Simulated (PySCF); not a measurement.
A series of related compounds: Cu(AsH3)Cl, AsClCuH₃; Cu(AsH3)Me (SMILES [CH3][Cu]<-[AsH3]); Cu(AsH3)(SMe) (SMILES C[S][Cu]<-[AsH3]); Cu(AsH3)(NCS) (SMILES S=C=[N][Cu]<-[AsH3]); SMILES [SiH3][N]([SiH3])[Cu]<-[AsH3], AsCuH₉NSi₂.

Theoretical values (PySCF 2.14.0 with density-fitted response routines): geometry from PBE0-D3(BJ)/def2-SVP, NMR shieldings at B3LYP/pcSseg-1 (pcSseg-2 on Cu)/GIAO. A single conformation, rapidly exchanging positions averaged, no relativistic terms, no solvent model.

Chemical shifts δ = σref − σ; $^{75}$As against AsH3, all at this level.

**Question.** How does the $^{75}$As shift change along the series?

**Answer.** 
```
          compound                 change  δ (ppm)  HOMO–LUMO gap (eV)
        Cu(AsH3)Cl                   base      129                5.67
        Cu(AsH3)Me        anion: Cl to Me       98                5.04
     Cu(AsH3)(SMe)       anion: Cl to SMe      108                4.08
     Cu(AsH3)(NCS)       anion: Cl to NCS      146                4.25
Cu(AsH3)(N(SiH3)2)  anion: Cl to N(SiH3)2      140                4.90
```

**Question.** How does the $^{63}$Cu shielding change along the series?

**Answer.** 
```csv
compound,change,σ (ppm),HOMO–LUMO gap (eV)
Cu(AsH3)Cl,base,1195,5.67
Cu(AsH3)Me,anion: Cl to Me,1124,5.04
Cu(AsH3)(SMe),anion: Cl to SMe,1206,4.08
Cu(AsH3)(NCS),anion: Cl to NCS,1211,4.25
Cu(AsH3)(N(SiH3)2),anion: Cl to N(SiH3)2,1088,4.90
```

Relativistic effects, spin–orbit coupling among them, are left out; they matter for As and for the light atoms bonded to it.

Run times: 5 timed runs behind this (B3LYP/pcSseg-1 Cu:pcSseg-2 NMR shielding; inputs of 6 to 14 atoms) took 9.1 to 33 s of wall time each (median 22 s), on one thread of Arm Neoverse V1 or Arm Neoverse V2 (where recorded). Some hosts were shared with other jobs, which can slow a run.
